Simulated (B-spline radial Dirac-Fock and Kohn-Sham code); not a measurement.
**Photoemission from Fr at 1820 eV, detector at θ = 90°, φ = 0°**

System: atomic francium, configuration 1s2 2s2 2p6 3s2 3p6 3d10 4s2 4p6 4d10 4f14 5s2 5p6 5d10 6s2 6p6 7s1. Calculated with a radial atomic solver, using Dirac-Hartree-Slater photoionisation with a Latter tail; cross sections with all multipoles, angular parameters from the dipole term and its interference with E2. Thresholds are tabulated edges, those marked * orbital energies of the model. For linearly polarised light dσ/dΩ = σ/(4π) [1 + β P₂(cos θ) + (δ + γ cos²θ) sin θ cos φ], with θ from the polarisation vector and φ the angle between the beam and the projection of the electron momentum on the plane normal to the polarisation. The dipole factor is 1 + βP₂ and the non-dipole term is the rest of the bracket. Open shells are filled statistically over j.

| subshell | threshold (eV) | σ (kb) | β | γ | δ | dipole factor | non-dipole term | dσ/dΩ (kb/sr) |
| --- | --- | --- | --- | --- | --- | --- | --- | --- |
| 4s | 1153.0 | 22.0 | 1.72 | 0.85 | 0.002 | 0.141 | +0.002 | 0.249 |
| 4p1/2 | 980.0 | 22.9 | 1.29 | 0.62 | 0.034 | 0.355 | +0.034 | 0.708 |
| 4p3/2 | 810.0 | 71.9 | 1.29 | 0.35 | 0.018 | 0.353 | +0.018 | 2.12 |
| 4d3/2 | 603.0 | 103 | 1.04 | 0.00 | 0.007 | 0.478 | +0.007 | 3.97 |
| 4d5/2 | 577.0 | 151 | 1.20 | -0.02 | 0.007 | 0.401 | +0.007 | 4.91 |
| 4f5/2 | 268.0 | 114 | 1.04 | 0.19 | 0.082 | 0.482 | +0.082 | 5.10 |
| 4f7/2 | 268.0 | 146 | 1.04 | 0.20 | 0.082 | 0.482 | +0.082 | 6.55 |
| 5s | 234.0 | 6.49 | 1.79 | 0.55 | -0.001 | 0.107 | -0.001 | 0.0551 |
| 5p1/2 | 182.0 | 6.55 | 1.59 | 0.39 | -0.005 | 0.207 | -0.005 | 0.105 |
| 5p3/2 | 140.0 | 17.4 | 1.51 | 0.20 | -0.003 | 0.243 | -0.003 | 0.334 |
| 5d3/2 | 68.19* | 16.9 | 1.26 | -0.03 | 0.005 | 0.371 | +0.005 | 0.506 |
| 5d5/2 | 62.89* | 24.1 | 1.36 | -0.04 | 0.006 | 0.319 | +0.006 | 0.623 |
| 6s | 32.16* | 1.22 | 1.80 | 0.50 | -0.001 | 0.102 | -0.001 | 0.00981 |
| 6p1/2 | 18.81* | 0.988 | 1.62 | 0.35 | -0.007 | 0.189 | -0.007 | 0.0143 |
| 6p3/2 | 13.66* | 2.34 | 1.54 | 0.17 | -0.004 | 0.229 | -0.004 | 0.0418 |
| 7s | 3.72* | 0.0395 | 1.80 | 0.49 | -0.001 | 0.102 | -0.001 | 0.000317 |
